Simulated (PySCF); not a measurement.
Problem. Give a PBE0-D3(BJ)/def2-SVP geometry of `N[c-]12->[Hf+]345([Cl])([Cl])([Cl])<-[cH]([cH]->3[cH]->41)[cH]->52` (Hf(C5H4NH2)Cl3). (Singlet state.)

Solution. 
Z-matrix in Å and degrees, rows numbered from 1:
```
Hf
C   1  2.5171
N   2  1.3684  1  114.37
C   2  1.4229  1   71.73  3   122.04
C   4  1.4242  1   73.36  2  -114.62
C   5  1.4069  1   73.40  4  -115.38
C   2  1.4228  1   71.58  4   116.10
H   3  1.0092  2  118.82  1  -105.26
H   3  1.0093  2  118.76  1   103.10
H   4  1.0886  1  118.64  2   122.88
H   5  1.0891  1  117.72  4   122.05
H   6  1.0893  1  117.68  5   122.63
H   7  1.0886  1  118.50  2  -122.88
Cl  1  2.3599  2  143.23  4   -54.10
Cl  1  2.3658  2   98.10  4   176.64
Cl  1  2.3658  2   95.76  4    70.63
```

The C–Hf distances run from 2.469 Å (Hf1–C7) to 2.517 Å (Hf1–C2), a spread of 0.048 Å. N3 (nitrogen bonded to C and 2 H) has angles 118.8°, 118.8° and 116.4°, sum 353.9°, 0.16 Å off the plane of its three neighbours. Hf1 (hafnium bonded to 5 C and 3 Cl) has angles from 33.0° to 143.2°.

Computed with PBE0-D3(BJ)/def2-SVP geometry optimisation, gas phase, def2 core potentials past Kr in PySCF.

Point group: near Cs, missed by 0.15 Å at most; the miss may be what the optimiser left on a soft mode. No PBE0-D3(BJ)/def2-SVP frequencies stand behind this structure, so it isn't proved a minimum. Torsions: Hf1–C2–N3–H -105° and 103°, Hf1–C2–C4–Hf1 0°, Hf1–C2–C7–Hf1 0°, Hf1–C4–C5–Hf1 0°, Hf1–C5–C6–Hf1 0°.

On one thread, Arm Neoverse N1 (aarch64), shared host, this took 12 min of wall time and 0.99 GiB of memory at its peak. This is the geometry optimisation.
